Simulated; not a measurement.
Reactions of H4OSSiZn (`[SiH3][O][Zn][SH]`).

Computed with an electronic-structure code on PBE0-D4/def2-TZVP structures; ΔE is electronic, products minus reactants. CCSD(T)/CBS is the MP2 limit (def2-TZVPP, def2-QZVPP) plus CCSD(T) − MP2 in def2-TZVPP, frozen cores. This one scheme is used for every species, atoms too. For atomizations the MP2-based limit and the directly extrapolated one differ by several kJ/mol either way, and by 10 to 25 for some Ge, Se and Sn compounds, so smaller differences from it don't rank the levels. DFT in def2-TZVPP. No spin–orbit coupling; open shells (•) take unrestricted orbitals. Spin–orbit coupling would lower the free atoms: a little for O, S, Si. def2 core potentials past Kr. For I outer-core shells are correlated without core-valence functions, so the limit isn't a true one: a few kJ/mol of doubt a bond, and 10 to 20 or more in all where bonds break to atoms. Scalar relativity is left out up to krypton. One conformer a species, not always the lowest.

```csv
reaction,CCSD(T)/CBS(def2) (kcal/mol)
`[SiH3][O][Zn][SH]` → 4 H• + O• + S• + Si• + Zn (atom),?
`[SiH3][O][Zn][SH]` + CH₃OH → `C[O][Zn][O][SiH3]` + H₂S,17.1
`[SiH3][O][Zn][SH]` + `CCI` → `[SiH3]CCI` + `[OH][Zn][SH]`,?
`[SiH3][O][Zn][SH]` + H₂S → `[SH][Zn][SH]` + silanol,-8.0
`[SiH3][O][Zn][SH]` + dimethylamine → `C[N](C)[Zn][O][SiH3]` + H₂S,22.4
`[SiH3][O][Zn][SH]` + NH₃ → `[NH2][Zn][SH]` + silanol,?
`[SiH3][O][Zn][SH]` + `O[SiH](O)S` → `O[SiH](O)S[SiH3]` + `[OH][Zn][SH]`,10.4
`[SiH3][O][Zn][SH]` + `OC(F)(F)F` → `FC(F)(F)O[SiH3]` + `[OH][Zn][SH]`,5.8
`[SiH3][O][Zn][SH]` + silanol → `[SiH3][O][Zn][O][SiH3]` + H₂S,9.3
`[SiH3][O][Zn][SH]` + `[OH][Al]([F])[SH]` → `[F][Al]([SH])[O][SiH3]` + `[OH][Zn][SH]`,-0.3
```

Question: Fill in the missing values. (Best estimate.)

Answer: Computed: `[SiH3][O][Zn][SH]` → 4 H• + O• + S• + Si• + Zn (atom): +565.0 kcal/mol; `[SiH3][O][Zn][SH]` + `CCI` → `[SiH3]CCI` + `[OH][Zn][SH]`: +27.8 kcal/mol; `[SiH3][O][Zn][SH]` + NH₃ → `[NH2][Zn][SH]` + silanol: +11.8 kcal/mol.

Largest T1 diagnostic: 0.017, for Zn (atom).

Wall-clock times of runs on species here (3 to 15 atoms): PBE0-D4/def2-TZVPP single point (20 runs), 0.25 to 5 s each on 2 to 4 threads, plus one NVIDIA H100 GPU for 3 of the runs; PBE0-D4/def2-TZVP vibrational analysis (20 runs), 2.9 s to 2.9 min each on 2 to 4 threads, plus one NVIDIA H100 GPU for 3 of the runs. They ran on various AMD EPYC, Arm Neoverse and Intel Xeon processors (where recorded). Some hosts and some GPUs were shared, so the times are rough. The program was a development build.
